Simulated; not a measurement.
# Nudged elastic band run: ClFH$_{4}$O$_{2}$SZr

input.yaml

```yaml
crystal:
  periodic: [false, false, false]
  atoms:
    - { symbol: Zr, position_ang: [-0.016627, -0.202035, -0.122868] }
    - { symbol: F, position_ang: [0.15705, -0.197532, 1.795998] }
    - { symbol: O, position_ang: [1.801573, -0.20253, -0.683063] }
    - { symbol: H, position_ang: [2.68633, -0.191057, -1.00007] }
    - { symbol: O, position_ang: [-0.778691, 1.401367, -0.831347] }
    - { symbol: H, position_ang: [-1.112417, 2.199245, -1.198912] }
    - { symbol: Cl, position_ang: [-0.875694, -2.249606, -1.11009] }
    - { symbol: S, position_ang: [-3.026585, -0.34785, 1.227298] }
    - { symbol: H, position_ang: [-3.33889, -1.617168, 0.959714] }
    - { symbol: H, position_ang: [-2.59085, -0.592534, 2.46494] }
basis:
  gaussian: { orbitals: def2-SVP }
hamiltonian:
  xc: hf
neb:
  order_check: false
  images: 9
  f_tol: 0.03
  max_iterations: 50
  final_atoms:
    - { symbol: Zr, position_ang: [-0.72037331, -0.27384753, -0.46045879] }
    - { symbol: F, position_ang: [-0.4549848, 0.85683169, 1.86750589] }
    - { symbol: O, position_ang: [1.03390018, -0.85287736, 0.00436442] }
    - { symbol: H, position_ang: [1.94119067, -1.02929268, 0.17902281] }
    - { symbol: O, position_ang: [-0.96333111, 1.5490343, -0.94572454] }
    - { symbol: H, position_ang: [-0.96755273, 2.45638714, -1.1945273] }
    - { symbol: Cl, position_ang: [-1.14752933, -1.50191398, -2.4778688] }
    - { symbol: S, position_ang: [-2.56165557, -1.13543724, 1.10289455] }
    - { symbol: H, position_ang: [-2.18901045, -2.42127833, 1.09890011] }
    - { symbol: H, position_ang: [-1.06545456, 0.35269398, 2.32749166] }
  initial_path:
    images:
      - { positions_ang: [[-0.016627, -0.202035, -0.122868], [0.15705, -0.197532, 1.795998], [1.801573, -0.20253, -0.683063], [2.68633, -0.191057, -1.00007], [-0.778691, 1.401367, -0.831347], [-1.112417, 2.199245, -1.198912], [-0.875694, -2.249606, -1.11009], [-3.026585, -0.34785, 1.227298], [-3.33889, -1.617168, 0.959714], [-2.59085, -0.592534, 2.46494]] }
      - { positions_ang: [[-0.01296888, -0.1612159, -0.09608772], [0.1210385, -0.16576158, 1.90490771], [1.8334289, -0.15949548, -0.67794569], [2.60464988, -0.34034748, -0.95754797], [-0.81595745, 1.46183135, -0.79685542], [-1.27404272, 2.05492286, -1.13821132], [-0.93604564, -2.20735619, -1.06337482], [-2.95510338, -0.37713497, 1.15642938], [-3.32579462, -1.57758091, 0.77039205], [-2.33400559, -0.52756171, 2.39989381]] }
      - { positions_ang: [[-0.00931076, -0.1203968, -0.06930745], [0.08502699, -0.13399117, 2.01381742], [1.86528479, -0.11646096, -0.67282839], [2.52296976, -0.48963796, -0.91502593], [-0.85322389, 1.52229571, -0.76236383], [-1.43566844, 1.91060072, -1.07751064], [-0.99639728, -2.16510637, -1.01665964], [-2.88362176, -0.40641993, 1.08556075], [-3.31269923, -1.53799382, 0.5810701], [-2.07716118, -0.46258943, 2.33484762]] }
      - { positions_ang: [[-0.00565264, -0.0795777, -0.04252717], [0.04901549, -0.10222075, 2.12272712], [1.89714069, -0.07342644, -0.66771108], [2.44128963, -0.63892844, -0.8725039], [-0.89049034, 1.58276006, -0.72787225], [-1.59729415, 1.76627858, -1.01680997], [-1.05674893, -2.12285656, -0.96994447], [-2.81214014, -0.4357049, 1.01469213], [-3.29960385, -1.49840672, 0.39174816], [-1.82031677, -0.39761714, 2.26980142]] }
      - { positions_ang: [[-0.00199452, -0.0387586, -0.01574689], [0.01300399, -0.07045033, 2.23163683], [1.92899658, -0.03039192, -0.66259378], [2.35960951, -0.78821892, -0.82998187], [-0.92775678, 1.64322442, -0.69338066], [-1.75891987, 1.62195644, -0.95610929], [-1.11710057, -2.08060675, -0.92322929], [-2.74065852, -0.46498986, 0.94382351], [-3.28650846, -1.45881963, 0.20242621], [-1.56347235, -0.33264485, 2.20475523]] }
      - { positions_ang: [[0.0016636, 0.0020605, 0.01103338], [-0.02300752, -0.03867992, 2.34054654], [1.96085248, 0.0126426, -0.65747647], [2.27792939, -0.93750939, -0.78745983], [-0.96502323, 1.70368877, -0.65888908], [-1.92054559, 1.4776343, -0.89540861], [-1.17745221, -2.03835693, -0.87651411], [-2.6691769, -0.49427483, 0.87295488], [-3.27341308, -1.41923254, 0.01310426], [-1.30662794, -0.26767257, 2.13970904]] }
      - { positions_ang: [[-0.14274379, -0.0531211, -0.08326505], [-0.10940297, 0.1404224, 2.24593841], [1.77546202, -0.16046139, -0.52510829], [2.21058165, -0.95586605, -0.59416331], [-0.96468481, 1.67275788, -0.71625617], [-1.72994702, 1.67338487, -0.95523235], [-1.17146763, -1.93106834, -1.19678505], [-2.64767264, -0.62250731, 0.91894282], [-3.05653255, -1.6196417, 0.23026343], [-1.25839327, -0.14359926, 2.17726556]] }
      - { positions_ang: [[-0.28715117, -0.10830271, -0.17756349], [-0.19579843, 0.31952473, 2.15133028], [1.59007156, -0.33356538, -0.39274012], [2.1432339, -0.97422271, -0.40086678], [-0.96434638, 1.64182698, -0.77362326], [-1.53934844, 1.86913544, -1.01505609], [-1.16548306, -1.82377975, -1.51705599], [-2.62616837, -0.75073979, 0.96493075], [-2.83965202, -1.82005085, 0.4474226], [-1.21015859, -0.01952595, 2.21482209]] }
      - { positions_ang: [[-0.43155855, -0.16348432, -0.27186192], [-0.28219389, 0.49862705, 2.05672215], [1.4046811, -0.50666937, -0.26037194], [2.07588616, -0.99257936, -0.20757025], [-0.96400796, 1.61089609, -0.83099036], [-1.34874987, 2.06488601, -1.07487983], [-1.15949848, -1.71649116, -1.83732692], [-2.6046641, -0.87897227, 1.01091868], [-2.6227715, -2.02046001, 0.66458177], [-1.16192391, 0.10454736, 2.25237861]] }
      - { positions_ang: [[-0.57596593, -0.21866592, -0.36616036], [-0.36858934, 0.67772937, 1.96211402], [1.21929064, -0.67977336, -0.12800376], [2.00853841, -1.01093602, -0.01427372], [-0.96366953, 1.57996519, -0.88835745], [-1.1581513, 2.26063657, -1.13470357], [-1.15351391, -1.60920257, -2.15759786], [-2.58315983, -1.00720475, 1.05690662], [-2.40589097, -2.22086917, 0.88174094], [-1.11368924, 0.22862067, 2.28993514]] }
      - { positions_ang: [[-0.72037331, -0.27384753, -0.46045879], [-0.4549848, 0.85683169, 1.86750589], [1.03390018, -0.85287736, 0.00436442], [1.94119067, -1.02929268, 0.17902281], [-0.96333111, 1.5490343, -0.94572454], [-0.96755273, 2.45638714, -1.1945273], [-1.14752933, -1.50191398, -2.4778688], [-2.56165557, -1.13543724, 1.10289455], [-2.18901045, -2.42127833, 1.09890011], [-1.06545456, 0.35269398, 2.32749166]] }
```

Command:

```bash
$ dft run input.yaml --threads 2 --pin off --max-ram 3072MiB --backend cpu --events-out ev --progress --plain --runs-dir out
```

Output, in part (warnings, iteration lines, the closing report on the highest movable image, with atoms numbered from 0):

```
NEB end point (image 0): max|allowed force component| = 2.108e-2 eV/Å (the criterion of neb.relax_end_points is 1.000e-2)
NEB end point (image 10): max|allowed force component| = 2.192e-2 eV/Å (the criterion of neb.relax_end_points is 1.000e-2)
NEB iter   1: max|band force component| = 4.465e1 eV/Å  barrier→ = 8.5913 eV  barrier← = 7.6456 eV  Δτ_max = 0.2000 Å  (430 SCF iters)
NEB iter   2: max|band force component| = 3.167e0 eV/Å  barrier→ = 3.2741 eV  barrier← = 2.3284 eV  Δτ_max = 0.2000 Å  (381 SCF iters)
NEB iter   3: max|band force component| = 1.871e0 eV/Å  barrier→ = 2.1493 eV  barrier← = 1.2036 eV  Δτ_max = 0.2000 Å  (347 SCF iters)
NEB iter   4: max|band force component| = 8.914e-1 eV/Å  barrier→ = 1.8130 eV  barrier← = 0.8673 eV  Δτ_max = 0.2000 Å  (341 SCF iters)
NEB iter   5: max|band force component| = 1.431e0 eV/Å  barrier→ = 1.8256 eV  barrier← = 0.8798 eV  Δτ_max = 0.1013 Å  (353 SCF iters)
NEB iter   6: max|band force component| = 1.767e0 eV/Å  barrier→ = 1.6158 eV  barrier← = 0.6701 eV  Δτ_max = 0.0502 Å  (344 SCF iters)
NEB iter   7: max|band force component| = 6.685e-1 eV/Å  barrier→ = 1.5508 eV  barrier← = 0.6050 eV  Δτ_max = 0.1006 Å  (352 SCF iters)
NEB iter   8: max|band force component| = 8.312e-1 eV/Å  barrier→ = 1.4406 eV  barrier← = 0.4949 eV  Δτ_max = 0.0502 Å  (342 SCF iters)
NEB iter   9: max|band force component| = 6.944e-1 eV/Å  barrier→ = 1.3806 eV  barrier← = 0.4349 eV  Δτ_max = 0.0502 Å  (347 SCF iters)
NEB iter  10: max|band force component| = 4.040e-1 eV/Å  barrier→ = 1.3362 eV  barrier← = 0.3905 eV  CI = image 5  Δτ_max = 0.0502 Å  (345 SCF iters)
NEB iter  11: max|band force component| = 3.067e-1 eV/Å  barrier→ = 1.3437 eV  barrier← = 0.3980 eV  CI = image 5  Δτ_max = 0.0504 Å  (352 SCF iters)
NEB iter  12: max|band force component| = 3.832e-1 eV/Å  barrier→ = 1.3612 eV  barrier← = 0.4155 eV  CI = image 5  Δτ_max = 0.0251 Å  (349 SCF iters)
NEB iter  13: max|band force component| = 2.562e-1 eV/Å  barrier→ = 1.3611 eV  barrier← = 0.4154 eV  CI = image 5  Δτ_max = 0.0251 Å  (356 SCF iters)
NEB iter  14: max|band force component| = 2.832e-1 eV/Å  barrier→ = 1.3678 eV  barrier← = 0.4221 eV  CI = image 5  Δτ_max = 0.0250 Å  (357 SCF iters)
NEB iter  15: max|band force component| = 2.825e-1 eV/Å  barrier→ = 1.3713 eV  barrier← = 0.4256 eV  CI = image 5  Δτ_max = 0.0250 Å  (358 SCF iters)
NEB iter  16: max|band force component| = 3.090e-1 eV/Å  barrier→ = 1.3781 eV  barrier← = 0.4324 eV  CI = image 5  Δτ_max = 0.0251 Å  (355 SCF iters)
NEB iter  17: max|band force component| = 3.301e-1 eV/Å  barrier→ = 1.3853 eV  barrier← = 0.4395 eV  CI = image 5  Δτ_max = 0.0250 Å  (357 SCF iters)
NEB iter  18: max|band force component| = 3.362e-1 eV/Å  barrier→ = 1.3942 eV  barrier← = 0.4485 eV  CI = image 5  Δτ_max = 0.0250 Å  (357 SCF iters)
NEB iter  19: max|band force component| = 3.275e-1 eV/Å  barrier→ = 1.4030 eV  barrier← = 0.4572 eV  CI = image 5  Δτ_max = 0.0502 Å  (360 SCF iters)
NEB iter  20: max|band force component| = 2.375e-1 eV/Å  barrier→ = 1.4195 eV  barrier← = 0.4738 eV  CI = image 5  Δτ_max = 0.0500 Å  (350 SCF iters)
NEB iter  21: max|band force component| = 1.779e-1 eV/Å  barrier→ = 1.4309 eV  barrier← = 0.4852 eV  CI = image 5  Δτ_max = 0.0496 Å  (355 SCF iters)
NEB iter  22: max|band force component| = 2.038e-1 eV/Å  barrier→ = 1.4318 eV  barrier← = 0.4861 eV  CI = image 5  Δτ_max = 0.0252 Å  (354 SCF iters)
NEB iter  23: max|band force component| = 1.305e-1 eV/Å  barrier→ = 1.4279 eV  barrier← = 0.4821 eV  CI = image 5  Δτ_max = 0.0250 Å  (358 SCF iters)
NEB iter  24: max|band force component| = 1.242e-1 eV/Å  barrier→ = 1.4220 eV  barrier← = 0.4763 eV  CI = image 5  Δτ_max = 0.0250 Å  (359 SCF iters)
NEB iter  25: max|band force component| = 2.001e-1 eV/Å  barrier→ = 1.4156 eV  barrier← = 0.4699 eV  CI = image 5  Δτ_max = 0.0125 Å  (358 SCF iters)
NEB iter  26: max|band force component| = 1.182e-1 eV/Å  barrier→ = 1.4124 eV  barrier← = 0.4667 eV  CI = image 5  Δτ_max = 0.0125 Å  (360 SCF iters)
NEB iter  27: max|band force component| = 1.082e-1 eV/Å  barrier→ = 1.4096 eV  barrier← = 0.4638 eV  CI = image 5  Δτ_max = 0.0125 Å  (359 SCF iters)
NEB iter  28: max|band force component| = 1.046e-1 eV/Å  barrier→ = 1.4067 eV  barrier← = 0.4610 eV  CI = image 5  Δτ_max = 0.0251 Å  (360 SCF iters)
NEB iter  29: max|band force component| = 2.885e-1 eV/Å  barrier→ = 1.4017 eV  barrier← = 0.4559 eV  CI = image 5  Δτ_max = 0.0125 Å  (357 SCF iters)
NEB iter  30: max|band force component| = 9.266e-2 eV/Å  barrier→ = 1.3993 eV  barrier← = 0.4536 eV  CI = image 5  Δτ_max = 0.0250 Å  (359 SCF iters)
NEB iter  31: max|band force component| = 9.077e-2 eV/Å  barrier→ = 1.3955 eV  barrier← = 0.4498 eV  CI = image 5  Δτ_max = 0.0251 Å  (357 SCF iters)
NEB iter  32: max|band force component| = 2.206e-1 eV/Å  barrier→ = 1.3916 eV  barrier← = 0.4458 eV  CI = image 5  Δτ_max = 0.0125 Å  (355 SCF iters)
NEB iter  33: max|band force component| = 1.102e-1 eV/Å  barrier→ = 1.3900 eV  barrier← = 0.4442 eV  CI = image 5  Δτ_max = 0.0250 Å  (359 SCF iters)
NEB iter  34: max|band force component| = 1.029e-1 eV/Å  barrier→ = 1.3869 eV  barrier← = 0.4411 eV  CI = image 5  Δτ_max = 0.0404 Å  (360 SCF iters)
NEB iter  35: max|band force component| = 9.105e-2 eV/Å  barrier→ = 1.3827 eV  barrier← = 0.4370 eV  CI = image 5  Δτ_max = 0.0374 Å  (356 SCF iters)
NEB iter  36: max|band force component| = 2.387e-1 eV/Å  barrier→ = 1.3795 eV  barrier← = 0.4338 eV  CI = image 5  Δτ_max = 0.0188 Å  (358 SCF iters)
NEB iter  37: max|band force component| = 2.116e-1 eV/Å  barrier→ = 1.3779 eV  barrier← = 0.4322 eV  CI = image 5  Δτ_max = 0.0188 Å  (359 SCF iters)
NEB iter  38: max|band force component| = 6.584e-2 eV/Å  barrier→ = 1.3763 eV  barrier← = 0.4305 eV  CI = image 5  Δτ_max = 0.0350 Å  (356 SCF iters)
NEB iter  39: max|band force component| = 9.277e-2 eV/Å  barrier→ = 1.3737 eV  barrier← = 0.4280 eV  CI = image 5  Δτ_max = 0.0175 Å  (358 SCF iters)
NEB iter  40: max|band force component| = 5.020e-2 eV/Å  barrier→ = 1.3722 eV  barrier← = 0.4265 eV  CI = image 5  Δτ_max = 0.0264 Å  (360 SCF iters)
NEB iter  41: max|band force component| = 4.928e-2 eV/Å  barrier→ = 1.3705 eV  barrier← = 0.4248 eV  CI = image 5  Δτ_max = 0.0224 Å  (360 SCF iters)
NEB iter  42: max|band force component| = 4.433e-2 eV/Å  barrier→ = 1.3690 eV  barrier← = 0.4233 eV  CI = image 5  Δτ_max = 0.0227 Å  (360 SCF iters)
NEB iter  43: max|band force component| = 4.133e-2 eV/Å  barrier→ = 1.3676 eV  barrier← = 0.4218 eV  CI = image 5  Δτ_max = 0.0213 Å  (360 SCF iters)
NEB iter  44: max|band force component| = 3.726e-2 eV/Å  barrier→ = 1.3662 eV  barrier← = 0.4205 eV  CI = image 5  Δτ_max = 0.0231 Å  (357 SCF iters)
NEB iter  45: max|band force component| = 3.337e-2 eV/Å  barrier→ = 1.3648 eV  barrier← = 0.4191 eV  CI = image 5  Δτ_max = 0.0336 Å  (359 SCF iters)
NEB iter  46: max|band force component| = 4.016e-2 eV/Å  barrier→ = 1.3629 eV  barrier← = 0.4172 eV  CI = image 5  Δτ_max = 0.0168 Å  (360 SCF iters)
NEB iter  47: max|band force component| = 4.015e-2 eV/Å  barrier→ = 1.3621 eV  barrier← = 0.4164 eV  CI = image 5  Δτ_max = 0.0084 Å  (360 SCF iters)
NEB iter  48: max|band force component| = 3.146e-2 eV/Å  barrier→ = 1.3617 eV  barrier← = 0.4160 eV  CI = image 5  Δτ_max = 0.0084 Å  (358 SCF iters)
NEB iter  49: max|band force component| = 2.315e-2 eV/Å  barrier→ = 1.3613 eV  barrier← = 0.4156 eV  CI = image 5  Δτ_max = 0.0000 Å  (930 SCF iters)
Total energy: -31425.04691917 eV, -1154.8491736175 hartree
Atom 0 at    -0.469456    -0.198931    -0.252337 Å, force     0.003529    -0.000107     0.005530 eV/Å
Atom 1 at    -0.232843    -0.224390     1.920023 Å, force     0.010667     0.012878     0.000677 eV/Å
Atom 2 at     1.425250    -0.315720    -0.356439 Å, force    -0.002010     0.002043    -0.002914 eV/Å
Atom 3 at     2.363738    -0.377179    -0.340007 Å, force    -0.000581    -0.010107     0.002531 eV/Å
Atom 4 at    -0.930267     1.515912    -0.904695 Å, force    -0.008691    -0.010918    -0.009943 eV/Å
Atom 5 at    -1.145617     2.321785    -1.340821 Å, force     0.007538     0.009579     0.011642 eV/Å
Atom 6 at    -1.091782    -1.969271    -1.753933 Å, force    -0.003506     0.001170    -0.008710 eV/Å
Atom 7 at    -2.801385    -0.521311     1.263234 Å, force     0.011567    -0.019033     0.002328 eV/Å
Atom 8 at    -2.893946    -1.854478     1.231276 Å, force     0.000385    -0.000742    -0.000987 eV/Å
Atom 9 at    -1.318494    -0.376116     2.035299 Å, force    -0.018899     0.015236    -0.000154 eV/Å
Dipole moment:     0.462237     0.374335     0.068258 e Å
```

It converged. A vibrational analysis at the climbing image gives one clearly imaginary mode, 1018i cm⁻¹: a first-order saddle point. The orbitals stay closed-shell, which can raise the energy where a bond breaks towards radicals; this wasn't checked here.

Final band (atoms are numbered from 1 in the order of the input):

| image | path coordinate (Å) | energy (kcal/mol) | S8–H10 (Å) | Zr1–S8 (Å) | F2–H10 (Å) |
| --- | --- | --- | --- | --- | --- |
| 0 | 0.00 | 0.0 | 1.33 | 3.30 | 2.86 |
| 1 | 0.47 | 0.2 | 1.33 | 3.25 | 2.68 |
| 2 | 0.95 | 1.4 | 1.33 | 3.18 | 2.42 |
| 3 | 1.42 | 4.6 | 1.34 | 3.08 | 2.07 |
| 4 | 1.89 | 14.0 | 1.37 | 2.92 | 1.64 |
| 5 | 2.37 | 31.4 | 1.68 | 2.80 | 1.10 |
| 6 | 2.90 | 27.6 | 2.07 | 2.67 | 0.95 |
| 7 | 3.43 | 25.6 | 2.21 | 2.63 | 0.93 |
| 8 | 3.97 | 23.6 | 2.31 | 2.59 | 0.92 |
| 9 | 4.50 | 22.2 | 2.42 | 2.57 | 0.92 |
| 10 | 5.03 | 21.8 | 2.44 | 2.56 | 0.92 |

The run took 16 min on 2 threads of Arm Neoverse V2 (shared host), peak memory 0.32 GiB.
